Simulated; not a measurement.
Calculated with an electronic-structure code (gas phase, PBE0-D4/def2-TZVP geometries, no zero-point term in ΔE). CBS: MP2 limit from def2 TZ/QZ plus the TZ coupled-cluster correction, frozen cores. This one scheme is used for every species. DFT in def2-TZVPP. def2 core potentials past Kr. For Ge, Sn outer-core shells are correlated without core-valence functions, which leaves a few kJ/mol of doubt a bond. Scalar relativity is left out up to krypton. One conformer a species, not always the lowest.

Reaction (cleavage of the Sn–Ge bond): `C[O][Sn]([F])([F])[GeH3]` + NH₃ → `C[O][Sn]([NH2])([F])[F]` + GeH₄

Q: Is it downhill or uphill in electronic energy at CCSD(T)/CBS, and by how much? (Best estimate.)

A: the program gave: Uphill: ΔE = +61.1 kJ/mol.

Q: What do these levels give: ωB97X-V, B2PLYP, RPA@PBE/def2-TZVPP, MP2/def2-SVP, CCSD/def2-SVP, MP2/def2-QZVPP? (An estimate is asked.)

A: Computed: ωB97X-V 58.0, B2PLYP 61.0, RPA@PBE/def2-TZVPP 50.3, MP2/def2-SVP 50.7, CCSD/def2-SVP 55.1, MP2/def2-QZVPP 60.8 kJ/mol.

Q: What do rigid-rotor, harmonic-oscillator terms from PBE0-D4/def2-TZVP frequencies (298.15 K, 1 bar) make of the CCSD(T)/CBS value? (Best estimate.)

A: Computed: ΔZPE = -7.3 kJ/mol, ΔH = +51.1 kJ/mol, ΔS = -18 J/(mol·K), ΔG = +56.5 kJ/mol. Modes under 50 cm⁻¹ make the entropy rough.

Largest T1 diagnostic among the species: 0.014.

At CCSD(T), def2-SVP lies −6.2 kJ/mol from the extrapolated value and def2-TZVPP −6.2 kJ/mol. Leaving LDA and LC-ωPBE aside and taking each functional with its dispersion term where it has one, the values, not all of them listed here, spread over 17.6 kJ/mol, from B97M-V to PBE-D4. From BLYP to BHLYP (50 % exact exchange), in def2-TZVPP and without D4, ΔE moves by −6.0 kJ/mol.

Wall times of runs on species here (4 to 12 atoms): PBE-D4/def2-TZVPP single point (4 runs), 0.8 to 4.2 s each on 2 to 3 threads, plus one NVIDIA H100 GPU for one of the runs; PBE0-D4/def2-TZVP vibrational analysis (4 runs), 7.5 s to 2.6 min each on 2 to 3 threads, plus one NVIDIA H100 GPU for 2 of the runs. The processor was AMD EPYC 7R13 (where recorded). Some hosts and some GPUs were shared, and the program was a development build.
